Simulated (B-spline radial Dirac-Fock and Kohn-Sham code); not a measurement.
## Sg⁵⁺ 5f5/2: cross section and angular parameters

System: the Sg⁵⁺ ion, configuration [Rn] 5f14 6d1 (predicted ground configuration); threshold 97.57 eV (orbital energy of the model). Method: Dirac-Hartree-Slater photoionisation with a Latter tail; cross sections with all multipoles, angular parameters from the dipole term and its interference with E2. Computed with a radial atomic solver.

```csv
hν (eV),σ (kb),β,γ,δ
111,11000,0.492,-0.008,0.001
150,8220,0.379,-0.021,-0.002
199,1920,0.790,-0.078,-0.011
200,1860,0.801,-0.081,-0.011
298,52.6,0.496,-1.284,0.278
300,51.8,0.340,-1.272,0.287
310,52.0,-0.358,-1.108,0.308
347,87.2,-0.962,-0.345,0.197
441,194,-0.257,0.043,0.059
522,233,0.077,0.071,0.025
532,235,0.108,0.071,0.023
600,238,0.283,0.062,0.010
607,237,0.298,0.061,0.009
674,227,0.423,0.045,0.002
744,211,0.527,0.027,-0.001
914,?,?,?,?
1340,87.7,0.950,-0.030,0.016
1486.9,70.8,0.997,-0.019,0.022
1830,44.4,1.071,0.026,0.038
2000,35.9,1.094,0.056,0.045
2560,19.0,1.136,0.174,0.068
4000,5.27,1.138,0.500,0.120
5600,1.81,1.093,0.828,0.172
5960,1.47,1.081,0.895,0.184
8820,0.375,0.986,1.342,0.272
9970,0.239,0.952,1.488,0.306
12400,0.105,0.885,1.751,0.375
```

Question: Give the values at 914 eV.

Answer: σ = 167 kb, β = 0.709, γ = -0.009, δ = -0.001.
